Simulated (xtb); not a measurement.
C5H8O2, charge +2, singlet, at a GFN2-xTB geometry of the parent state (a state made from the parent by changing its charge); xtb with GFN0-xTB.

The xtb input:
```
$ xtb mol.xyz --gfn 0 --chrg 2 --uhf 0 --json

# file mol.xyz
15

C     -2.78272913     0.26722847    -0.79449164
C     -1.60311339    -0.32562220    -0.90234636
C     -0.51433510    -0.04461386     0.05961494
O     -0.58772464     0.71526207     0.99324389
O      0.57615194    -0.76435465    -0.24016661
C      1.71966241    -0.58905099     0.59487150
C      2.53495758     0.62584856     0.17456146
H     -2.96404677     0.96781557     0.00465020
H     -3.58896619     0.07856991    -1.48228869
H     -1.36503831    -1.03463940    -1.68052355
H      1.38674536    -0.47916667     1.63247568
H      2.29716929    -1.50924135     0.48353466
H      2.82638986     0.54068823    -0.86965039
H      1.94573253     1.53026086     0.30492896
H      3.42794140     0.69571350     0.78899554
```

Output, abridged:

```
   ID    Z sym.   atoms
    1    6 C      1-3, 6, 7
    2    8 O      4, 5
    3    1 H      8-15

           -------------------------------------------------
          |                Calculation Setup                |
           -------------------------------------------------

           -------------------------------------------------
          |                 G F N 0 - x T B                 |
           -------------------------------------------------

          ...................................................
          :                      SETUP                      :
          :.................................................:
          :  # basis functions                  44          :
          :  # atomic orbitals                  44          :
          :  # shells                           30          :
          :  # electrons                        38          :
          :  electronic temp.          300.0000000     K    :
          :  accuracy                    1.0000000          :
          :  -> integral cutoff          0.2500000E+02      :
          :  -> integral neglect         0.1000000E-07      :
          ...................................................

         :::::::::::::::::::::::::::::::::::::::::::::::::::::
         ::                     SUMMARY                     ::
         :::::::::::::::::::::::::::::::::::::::::::::::::::::
         :: total energy             -17.820044163270 Eh    ::
         :: gradient norm              0.107423632191 Eh/a0 ::
         :: HOMO-LUMO gap              0.227802498525 eV    ::
         ::.................................................::
         :: H0 energy                -20.948777744446 Eh    ::
         :: repulsion energy           0.287533493568 Eh    ::
         :: electrostat energy         2.882080628175 Eh    ::
         :: -> Gsolv                   0.000000000000 Eh    ::
         ::    -> Gsasa                0.000000000000 Eh    ::
         ::    -> Gshift               0.000000000000 Eh    ::
         :: dispersion energy         -0.003318967500 Eh    ::
         :: short-range corr.         -0.037561573068 Eh    ::
         :: add. restraining           0.000000000000 Eh    ::
         :: total charge               2.000000000000 e     ::
         :::::::::::::::::::::::::::::::::::::::::::::::::::::

           -------------------------------------------------
          |                Property Printout                |
           -------------------------------------------------

    * Orbital Energies and Occupations

         #    Occupation            Energy/Eh            Energy/eV
      -------------------------------------------------------------
         1        2.0000           -0.6943561             -18.8944
       ...           ...                  ...                  ...
         7        2.0000           -0.5775514             -15.7160
         8        2.0000           -0.5681021             -15.4588
         9        2.0000           -0.5508891             -14.9905
        10        2.0000           -0.5380019             -14.6398
        11        2.0000           -0.5256923             -14.3048
        12        2.0000           -0.5208102             -14.1720
        13        2.0000           -0.5146208             -14.0035
        14        2.0000           -0.5024260             -13.6717
        15        2.0000           -0.5003615             -13.6155
        16        2.0000           -0.4909145             -13.3585
        17        2.0000           -0.4499565             -12.2439
        18        2.0000           -0.4456342             -12.1263
        19        1.9759           -0.4201522             -11.4329 (HOMO)
        20        0.0241           -0.4117806             -11.2051 (LUMO)
        21                         -0.2923661              -7.9557
        22                         -0.1838780              -5.0036
        23                         -0.1562498              -4.2518
        24                         -0.1405022              -3.8233
        25                         -0.1224581              -3.3323
        26                         -0.1110587              -3.0221
        27                         -0.1056428              -2.8747
        28                         -0.0925331              -2.5180
        29                         -0.0858193              -2.3353
        30                         -0.0747219              -2.0333
       ...                                ...                  ...
        44                          0.5755540              15.6616
      -------------------------------------------------------------
                  HL-Gap            0.0083716 Eh            0.2278 eV
             Fermi-level            0.0000000 Eh            0.0000 eV

     #   Z          covCN         q      C6AA      α(0)
     1   6 C        2.842    -0.163    33.983     9.523
     2   6 C        2.888    -0.068    31.300     9.143
     3   6 C        2.724     0.630    17.976     6.919
     4   8 O        0.856    -0.336    20.377     6.057
     5   8 O        1.705    -0.284    18.558     5.829
     6   6 C        3.699     0.096    21.406     6.694
     7   6 C        3.750    -0.488    35.474     8.596
     8   1 H        0.926     0.353     0.570     1.181
     9   1 H        0.926     0.362     0.550     1.160
    10   1 H        0.926     0.303     0.700     1.308
    11   1 H        0.924     0.252     0.870     1.459
    12   1 H        0.924     0.274     0.792     1.392
    13   1 H        0.925     0.361     0.554     1.164
    14   1 H        0.925     0.347     0.585     1.196
    15   1 H        0.925     0.361     0.553     1.163

 Mol. C6AA /au·bohr⁶  :       1711.337567
 Mol. C8AA /au·bohr⁸  :      41032.210002
 Mol. α(0) /au        :         62.783790

Wiberg/Mayer (AO) data.
largest (>0.10) Wiberg bond orders for each atom

 ---------------------------------------------------------------------------
     #   Z sym  total        # sym  WBO       # sym  WBO       # sym  WBO
 ---------------------------------------------------------------------------
     1   6 C    3.988 --     2 C    1.931     8 H    0.977     9 H    0.968
     2   6 C    3.953 --     1 C    1.931    10 H    0.958     3 C    0.890
                             4 O    0.122
     3   6 C    3.879 --     4 O    1.820     5 O    1.125     2 C    0.890
     4   8 O    2.475 --     3 C    1.820     5 O    0.389     2 C    0.122
     5   8 O    2.631 --     3 C    1.125     6 C    0.982     4 O    0.389
     6   6 C    3.950 --     7 C    1.011     5 O    0.982    11 H    0.975
                            12 H    0.957
     7   6 C    3.973 --     6 C    1.011    13 H    0.980    15 H    0.979
                            14 H    0.977
     8   1 H    0.989 --     1 C    0.977
     9   1 H    0.988 --     1 C    0.968
    10   1 H    0.989 --     2 C    0.958
    11   1 H    0.988 --     6 C    0.975
    12   1 H    1.001 --     6 C    0.957
    13   1 H    0.987 --     7 C    0.980
    14   1 H    0.986 --     7 C    0.977
    15   1 H    0.982 --     7 C    0.979
 ---------------------------------------------------------------------------

Topologies differ in total number of bonds
Writing topology from bond orders to xtbtopo.mol

 dipole moment from electron density (au)
     X       Y       Z
  -1.2362   0.3648   1.2558  total (Debye):    4.574

           -------------------------------------------------
          | TOTAL ENERGY              -17.820044163270 Eh   |
          | GRADIENT NORM               0.107423632191 Eh/α |
          | HOMO-LUMO GAP               0.227802498525 eV   |
           -------------------------------------------------

normal termination of xtb
```
